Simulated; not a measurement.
Isolated molecules relaxed with PBE0-D4/def2-TZVP; ΔE leaves out vibrations. CBS: MP2 limit from def2 TZ/QZ plus the TZ coupled-cluster correction, frozen cores. This one scheme is used for every species. Each species was taken in one conformer, which may not be the lowest.

Reaction (ligand exchange at the Si–N bond): `CN[SiH2][SiH3]` + `OBF` → `FBO[SiH2][SiH3]` + CH₃NH₂

```json
{"species": "`CN[SiH2][SiH3]`", "CCSD(T)/CBS(def2) energy (Eh)": "-676.32808"}
{"species": "`OBF`", "CCSD(T)/CBS(def2) energy (Eh)": "-201.07426"}
{"species": "`FBO[SiH2][SiH3]`", "CCSD(T)/CBS(def2) energy (Eh)": "-781.66498"}
{"species": "CH₃NH₂", "CCSD(T)/CBS(def2) energy (Eh)": "-95.75281"}
```

Problem. Work out ΔE.

Solution. ΔE = (-781.66498) + (-95.75281) − (-676.32808) − (-201.07426) = -0.01545 Eh = -40.6 kJ/mol.

Largest T1 diagnostic among the species: 0.013.

In def2-TZVPP, CCSD(T) changes the Hartree–Fock value by +12.3 kJ/mol (the triples alone add +1.8 kJ/mol) and MP2 changes it by +14.1 kJ/mol.

Wall times of runs on species here (5 to 13 atoms): PBE0-D4/def2-TZVPP single point (4 runs), 1.1 to 3 s each; PBE0-D4/def2-TZVP vibrational analysis (3 runs), 25 to 86 s each. They ran on 2 to 4 threads of Arm Neoverse V1 (where recorded). Some hosts were shared with other jobs. The program was a development build.
